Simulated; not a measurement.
Results of a calculation; reference values are marked as such.
Species: Ra56+. Configuration: [Ar] 3d10 4s2 4p2.

Level of theory: Dirac Kohn-Sham, relativistic LDA (MacDonald-Vosko exchange, VWN5 correlation), spin-unpolarised, spherical densities, finite nucleus; open shells fill j = l - 1/2 first; Fermi nuclear charge, rms radius 5.7211 fm (a radial shooting solver on a logarithmic mesh with Libxc functionals).

Energy parts (Ry):
| part | energy |
|---|---|
| total | -44949.0680 |
| kinetic | 54446.8577 |
| electron-nucleus | -106691.5822 |
| Hartree | 7786.5617 |
| exchange-correlation | -490.9052 |

Orbitals (lengths in bohr, moments of r in powers of bohr):
orbital  occ.  eigenvalue (Ry)      <r^2>
1s1/2       2        -7815.527  0.0002993
2s1/2       2        -1627.030   0.004422
2p1/2       2        -1578.038   0.003070
2p3/2       4        -1354.599   0.004227
3s1/2       2        -568.2363    0.02766
3p1/2       2        -546.4185    0.02483
3p3/2       4        -493.3457    0.03042
3d3/2       4        -458.9519    0.02270
3d5/2       6        -447.6893    0.02417
4s1/2       2        -278.0620     0.1066
4p1/2       2        -268.4557     0.1035
4p3/2       0        -250.1148     0.1195

The highest occupied level is 4p1/2 at -3652.5 eV. The electron density at the nucleus is 4.369e+06 e/bohr^3. For comparison, the ionisation energy in NIST's Atomic Spectra Database is 3682 eV (theoretical). In exact Kohn-Sham theory the highest level is minus the ionisation energy, but local and semilocal functionals leave it too shallow, through self-interaction and a potential that decays too fast; potentials with the right tail come closer. The density falls to 0.001 e/bohr^3 at r = 0.78 bohr.

Beside tabulated values, note that spin-unpolarised runs miss the spin-polarisation part of the exchange energy of open shells.

Timing: the calculation behind this took 0.12 s on one thread (processor not recorded).
